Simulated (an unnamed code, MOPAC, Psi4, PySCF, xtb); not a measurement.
Pair of molecules: HF (SMILES F) (first 2 atoms) with H4OSi (SMILES O[SiH3]); geometry from B3LYP-D3(BJ)/def2-TZVP, rigid monomers moved along the line of their centres of mass till H2···O3 is 1.94 Å.
(charge 0, multiplicity 1):
```xyz
8

F      1.0115    -1.0279     0.1895
H      0.8410    -0.8343     1.0964
O      0.4132    -0.3811     2.9313
Si    -0.7899     0.6419     3.4788
H      0.9660    -0.8383     3.5710
H     -1.7608    -0.1062     4.3081
H     -1.4264     1.1661     2.2591
H     -0.2038     1.7341     4.2872
```

| level | interaction energy (kJ/mol) | minus MP2/CBS(aug-cc-pV(D+d)Z, aug-cc-pV(T+d)Z) + ΔCCSD(T)/aug-cc-pV(D+d)Z | cost |
|---|---|---|---|
| GFN-FF | -33.9 | -2.5 | - |
| AM1 | -15.6 | 15.8 | - |
| PM3 | -20.7 | 10.7 | - |
| PM6 | -14.4 | 17.0 | - |
| PM7 | -14.5 | 16.9 | - |
| GFN1-xTB | -25.1 | 6.3 | - |
| HF/STO-3G (no counterpoise) | -30.2 | 1.2 | - |
| HF/3-21G (no counterpoise) | -56.6 | -25.2 | - |
| HF/6-31G* | -32.3 | -0.9 | - |
| HF/aug-cc-pV(D+d)Z | -28.3 | 3.1 | - |
| PBE/def2-TZVPPD | -30.9 | 0.5 | ×1 |
| PBE-D3(BJ)/def2-TZVPPD | -33.1 | -1.7 | ×1 |
| PBE-D4/def2-TZVPPD | -32.8 | -1.3 | ×1 |
| BP86/6-31G* (no counterpoise) | -34.1 | -2.7 | - |
| r2SCAN/def2-TZVPPD | -32.2 | -0.7 | ×1 |
| r2SCAN-D3(BJ)/def2-TZVPPD | -32.9 | -1.5 | ×1 |
| r2SCAN-D4/def2-TZVPPD | -32.8 | -1.4 | ×1 |
| B3LYP/3-21G (no counterpoise) | -57.6 | -26.2 | - |
| B3LYP/6-31G* | -32.5 | -1.1 | - |
| B3LYP/6-31G* (no counterpoise) | -37.7 | -6.3 | - |
| B3LYP/6-311+G** (no counterpoise) | -38.5 | -7.1 | - |
| B3LYP/def2-TZVPPD | -30.5 | 0.9 | ×1 |
| B3LYP-D3(BJ)/def2-TZVPPD | -34.0 | -2.5 | ×1 |
| B3LYP-D4/def2-TZVPPD | -33.2 | -1.8 | ×1 |
| PBE0/def2-TZVPPD | -31.6 | -0.2 | ×1 |
| PBE0-D3(BJ)/def2-TZVPPD | -33.6 | -2.2 | ×1 |
| PBE0-D4/def2-TZVPPD | -33.3 | -1.9 | ×1 |
| M06-2X/6-31G* (no counterpoise) | -39.0 | -7.6 | - |
| wB97X-V/def2-TZVPPD | -32.5 | -1.1 | ×3 |
| wB97M-V/def2-TZVPPD | -32.1 | -0.7 | ×3 |
| MP2/6-31G* | -32.2 | -0.8 | - |
| MP2/6-31G* (no counterpoise) | -39.0 | -7.6 | - |
| MP2/aug-cc-pV(D+d)Z | -29.2 | 2.2 | - |
| MP2/aug-cc-pV(T+d)Z | -30.9 | 0.5 | ×0.7 |
| MP2/CBS(aug-cc-pV(D+d)Z, aug-cc-pV(T+d)Z) | -31.4 | 0.0 | - |
| SCS-MP2/aug-cc-pV(D+d)Z | -27.6 | 3.8 | - |
| SCS-MP2/aug-cc-pV(T+d)Z | -29.2 | 2.2 | - |
| CCSD/aug-cc-pV(D+d)Z | -28.8 | 2.7 | - |
| MP2/CBS(aug-cc-pV(D+d)Z, aug-cc-pV(T+d)Z) + ΔCCSD(T)/aug-cc-pV(D+d)Z | -31.4 | 0.0 | ×5 |
| SAPT0/jun-cc-pV(D+d)Z | -37.0 | -5.6 | - |

 The comparison column counts from a level with limits of its own.

The rows run from -57.6 (B3LYP/3-21G (no counterpoise)) to -14.4 kJ/mol (PM6). From aug-cc-pV(D+d)Z to aug-cc-pV(T+d)Z MP2 changes by -1.7. The dispersion term adds -2.2 in PBE-D3(BJ), -1.8 in PBE-D4, -0.8 in r2SCAN-D3(BJ). The 6 functionals in def2-TZVPPD without D3 or D4 span 2.0, from wB97X-V to B3LYP.

Interaction energies are E(AB) − E(A) − E(B) at the monomers' geometry in the complex; basis-set methods are counterpoise corrected. Rows marked so take none.

Correlated levels freeze the cores. CBS: X⁻³ extrapolation of the correlation energy, Hartree–Fock from the larger set. Rows in 3-21G, 6-311+G**, 6-31G*, STO-3G carry no dispersion term and start afresh at each structure (6-31G* with six Cartesian d functions). MP2/6-31G* freezes PySCF's default core. The state reached by AM1, PM3, PM6, PM7 isn't checked; PM7 holds dispersion and hydrogen-bond terms.

Run with the unnamed code (Gaussian orbitals); MOPAC for AM1, PM3, PM6, PM7 (differences of heats of formation); Psi4 for SAPT; PySCF for 3-21G rows, 6-311+G** rows, 6-31G* rows, STO-3G rows, the dispersion terms; xtb for the GFN methods.

Costs are rough ratios of core time to PBE/def2-TZVPPD (about 7 s over the structures, on one shared machine); a dash marks a level with no comparable run of its own.

The unnamed code is an electronic-structure program.
